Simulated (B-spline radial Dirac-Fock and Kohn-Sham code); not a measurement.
L1 emission of Es³⁺

System: einsteinium as Es³⁺ in the configuration [Rn] 5f10, inside a Watson sphere of charge -3 and radius 1.6 Å (a model of the Madelung potential; inside it an electron's potential energy is raised by 27.0 eV).

Level of theory: independent-particle radiative and Coulomb Auger rates from relativistic LDA hole-state orbitals, with Dirac-Fock energies; an atomic code on a B-spline grid.

| line | multipole | energy (eV) | width (meV) | share (%) |
| --- | --- | --- | --- | --- |
| L1-L3 | E1 | 6409.3 | 298 | 8.30 |
| L1-M2 | E1 | 20225.2 | 1300 | 36.1 |
| L1-M3 | E1 | 21522.6 | 917 | 25.5 |
| L1-M4 | E2 | 22172.9 | 70.2 | 1.95 |
| L1-M5 | E2 | 22421.2 | 104 | 2.89 |
| L1-N2 | E1 | 25098.5 | 358 | 9.95 |
| L1-N3 | E1 | 25452.0 | 303 | 8.42 |
| L1-N4 | E2 | 25758.8 | 12.5 | 0.348 |
| L1-N5 | E2 | 25821.9 | 20.2 | 0.563 |
| L1-O2 | E1 | 26434.8 | 94.4 | 2.63 |
| L1-O3 | E1 | 26524.0 | 81.7 | 2.27 |
| L1-O4 | E2 | 26645.5 | 2.53 | 0.0704 |
| L1-O5 | E2 | 26659.0 | 4.14 | 0.115 |
| L1-P2 | E1 | 26760.1 | 17.0 | 0.474 |
| L1-P3 | E1 | 26775.6 | 13.5 | 0.377 |

The listed lines hold 100.0 % of the radiative rate. The radiative width is 3.60 eV in the length form and 3.63 eV in the velocity form; the two differ because the transition energies are not eigenvalue differences of the potential that gave the orbitals.

Values without a named source are computed, but for edge energies of neutral atoms, which are taken from tables.
